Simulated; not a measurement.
Isolated molecules relaxed with PBE0-D4/def2-TZVP; ΔE leaves out vibrations. CCSD(T)/CBS adds triple-zeta CCSD(T) − MP2 to the extrapolated MP2 energy (def2 sets, frozen cores). For Ge outer-core shells are correlated without core-valence functions, which leaves a few kJ/mol of doubt a bond. Scalar relativity is left out up to krypton. One conformer a species, not always the lowest.

`CC[N]([GeH3])[SiH2]Cl` + `N[Si](Cl)(Cl)Cl` → `Cl[SiH2]N[Si](Cl)(Cl)Cl` + `CC[NH][GeH3]`  (ligand exchange at the Si–N bond)

```
             level  ΔE (kJ/mol)
SCS-MP2/def2-QZVPP         11.1
     MP2/CBS(def2)         13.3
```

(1) What does CCSD(T)/CBS give? (An estimate is asked.)

Largest T1 diagnostic among the species: 0.011.

Results:

(1) The calculation gave: +11.8 kJ/mol. The listed levels differ from it by -0.7, 1.5 kJ/mol.

In def2-TZVPP, CCSD(T) changes the Hartree–Fock value by +8.5 kJ/mol (the triples alone add +1.2 kJ/mol) and MP2 changes it by +9.9 kJ/mol. The D4 term adds +4.2 kJ/mol with B3LYP and +2.2 kJ/mol with PBE0; it sums over pairs of atoms, weighted by their polarisabilities, and B3LYP, whose exchange is more repulsive, gets the larger term.

B3LYP here is the variant with VWN-RPA as its local correlation; programs differ in this.

CCSD(T)/CBS has its own doubt, a few kJ/mol and more with outer-core shells, so smaller differences from it don't rank the levels.

Wall times of runs on species here (7 to 16 atoms): PBE0-D4/def2-TZVPP single point (4 runs), 1.9 to 5.5 s each on 2 to 4 threads, plus one NVIDIA H100 GPU for 2 of the runs; PBE0-D4/def2-TZVP vibrational analysis (3 runs), 75 s to 1.8 min each on 2 to 4 threads, plus one NVIDIA H100 GPU for 2 of the runs. They ran on AMD EPYC 7R13 or Arm Neoverse V2 (where recorded). Some hosts and some GPUs were shared, so the times are rough. The program was a development build.
